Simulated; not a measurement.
Computed with an electronic-structure code on PBE0-D4/def2-TZVP structures; ΔE is electronic, products minus reactants. CCSD(T)/CBS is the MP2 limit (def2-TZVPP, def2-QZVPP) plus CCSD(T) − MP2 in def2-TZVPP, frozen cores. Elements past krypton have def2 core potentials. For In, Se outer-core shells are correlated without core-valence functions, which leaves a few kJ/mol of doubt a bond. Scalar relativity is left out up to krypton. One conformer a species, not always the lowest.

Reaction (redistribution): `C[BH][Al]([OH])[F]` + `[SeH][InH2]` → `[OH][Al]([F])[SeH]` + `C[BH][InH2]`

```json
{"species": "`C[BH][Al]([OH])[F]`", "CCSD/def2-TZVPP energy (Eh)": "-482.78819"}
{"species": "`[SeH][InH2]`", "CCSD/def2-TZVPP energy (Eh)": "-2591.40141"}
{"species": "`[OH][Al]([F])[SeH]`", "CCSD/def2-TZVPP energy (Eh)": "-2818.35835"}
{"species": "`C[BH][InH2]`", "CCSD/def2-TZVPP energy (Eh)": "-255.83364"}
```

Problem. Work out ΔE.

Solution. ΔE = (-2818.35835) + (-255.83364) − (-482.78819) − (-2591.40141) = -0.00239 Eh = -6.3 kJ/mol. CCSD(T)/CBS gives -4.4 kJ/mol.

Largest T1 diagnostic among the species: 0.014.

Leaving LDA and LC-ωPBE aside and taking each functional with its dispersion term where it has one, the values, not all of them listed here, spread over 8.8 kJ/mol, from r2SCANh-D4 to BLYP-D4. LDA lies −3.4 kJ/mol from PBE without D4. From BLYP to BHLYP (50 % exact exchange), in def2-TZVPP and without D4, ΔE moves by −3.5 kJ/mol. In def2-TZVPP, CCSD(T) changes the Hartree–Fock value by −8.7 kJ/mol (the triples alone add +0.2 kJ/mol) and MP2 changes it by −13.0 kJ/mol.

Wall times of runs on species here (5 to 10 atoms): BLYP-D4/def2-TZVPP single point (4 runs), 1.9 to 3.5 s each; r2SCANh-D4/def2-TZVPP single point (4 runs), 3.9 to 11 s each; MP2/def2-QZVPP single point (3 runs), 14 to 29 s each; PBE0-D4/def2-TZVP vibrational analysis (4 runs), 98 s to 2.8 min each. They ran on 2 to 4 threads of various Arm Neoverse processors (where recorded). Some hosts were shared, and the program was a development build.
